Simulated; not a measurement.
Vertical ionisation energy (eV) of eight silicon and germanium compounds: PBE beside PBE0, computed with an electronic-structure code for isolated molecules in the bases named; differences from unrounded values. The eight are the first of their class met in an unordered collection, after screening for sound electronic states; none was chosen by its value. Functionals give these values as differences of separate SCF runs (ΔSCF), EOM-CCSD as a root; each molecule has one DFT geometry for both levels.

```csv
molecule,basis,PBE0,PBE,difference
"C₂H₃Cl₂FSi, SMILES FC([SiH3])=C(Cl)Cl",def2-SVPD,9.49,9.20,-0.29
"CH3ClF2OSi, SMILES OC[Si](F)(F)Cl",def2-SVPD,10.87,10.46,-0.41
"Si(F)(H)(SiH3)2 (FH7Si3), SMILES F[SiH]([SiH3])[SiH3]",def2-SVPD,9.84,9.58,-0.26
"F₂GeH₃NO, SMILES [NH2][Ge]([OH])([F])[F]",def2-SVPD,11.35,10.97,-0.38
"C₄H₇ClSi, SMILES C[SiH2]C=C=CCl",def2-SVPD,9.08,8.84,-0.24
"Si(OMe)(SiH3) (CH6OSi2), SMILES CO[Si][SiH3] (connectivity only; charge and spin as stated), neutral, multiplicity 1",def2-SVPD,7.98,7.88,-0.11
"C5H10Si, SMILES C=C[SiH2]/C=C/C",def2-SVPD,9.20,8.93,-0.27
"C₄H₅NSi, SMILES [SiH2]1C(=CC1)C#N",def2-SVPD,10.02,9.87,-0.14
```

PBE lies below PBE0 in 8 and above it in 0 of the eight; the mean signed difference is -0.26 and the largest -0.41 eV.
